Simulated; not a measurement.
Reactions of C₃H₈BCl, SMILES `BC(Cl)CC`.

Program: an electronic-structure code. Geometries: PBE0-D4/def2-TZVP. ΔE: electronic, gas phase. CCSD(T)/CBS is the MP2 limit (def2-TZVPP, def2-QZVPP) plus CCSD(T) − MP2 in def2-TZVPP, frozen cores. This one scheme is used for every species. def2 core potentials past Kr. For As, Ge, In outer-core shells are correlated without core-valence functions, which leaves a few kJ/mol of doubt a bond. Scalar relativity is left out up to krypton. Each species was taken in one conformer, which may not be the lowest. Close contacts that the SMILES don't draw, and that count in the energies: Cl···B 2.13 Å in `BC(Cl)CC`; Cl···B 2.13 Å in `BC(C)Cl`; H···B 1.36 Å in `B[As](C)[SiH3]`.

(1) Order these by ΔE at CCSD(T)/CBS, lowest first. (Estimate.)
A. `BC(Cl)CC` + `S[SiH2][GeH3]` → `CS[SiH2][GeH3]` + `BC(C)Cl`
B. `BC(Cl)CC` + `CCO` → `BOCC` + `CCCCl`
C. `BC(Cl)CC` + `[OH][InH][Cl]` → `C[O][InH][Cl]` + `BC(C)Cl`
D. `BC(Cl)CC` + `[OH][GeH2][F]` → `[BH2][GeH2][F]` + `CCC(O)Cl`
E. `BC(Cl)CC` + `C[AsH][SiH3]` → `B[As](C)[SiH3]` + `CCCCl`
F. `BC(Cl)CC` + `C=C1CO1` → `BC1OC1=C` + `CCCCl`
G. `BC(Cl)CC` + NH₃ → `BN` + `CCCCl`
H. `BC(Cl)CC` + `CO[SiH]([SiH3])Cl` → `BO[SiH]([SiH3])Cl` + `CCC(C)Cl`

Largest T1 diagnostic: 0.016, for `C[O][InH][Cl]`.

Results:

(1) H (-1.92 eV), B (-1.44 eV), G (-1.35 eV), E (-0.33 eV), F (-0.04 eV), A (+0.13 eV), C (+0.65 eV), D (+1.32 eV).

Wall times of runs on species here (4 to 14 atoms): PBE0-D4/def2-TZVPP single point (21 runs), 0.46 to 8.5 s each on 2 to 4 threads; CCSD(T)/def2-TZVPP single point (21 runs), 1.6 s to 7.6 min each on 2 to 4 threads, plus one NVIDIA H100 GPU for one of the runs. They ran on various AMD EPYC, Arm Neoverse and Intel Xeon processors (where recorded). Some hosts and some GPUs were shared, so the times are rough. The program was a development build.
